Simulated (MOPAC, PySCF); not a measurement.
Isomers of CHBO2. Gas-phase values, no solvent. One relaxed conformer stands for each flexible species; it need not be the lowest. Strings in code marks are SMILES.

Quantity: electronic energy of isomers of CHBO2 relative to `O=BC=O` (O–B–C–O torsion 180°), in eV. Semi-empirical values (MOPAC) are differences of heats of formation.

Level 1: B3LYP/3-21G // B3LYP-D3(BJ)/def2-TZVP (PySCF)
Level 2: PBE/6-31G* // B3LYP-D3(BJ)/def2-TZVP (PySCF)
Level 3: SVWN5/6-31G* // B3LYP-D3(BJ)/def2-TZVP (PySCF)
Level 4: AM1 // B3LYP-D3(BJ)/def2-TZVP (MOPAC)

| species | level 1 | level 2 | level 3 | level 4 |
|---|---|---|---|---|
| `O=C=BO` (C–B–O–H torsion 180°) | 2.07 | 1.95 | 1.90 | 1.73 |
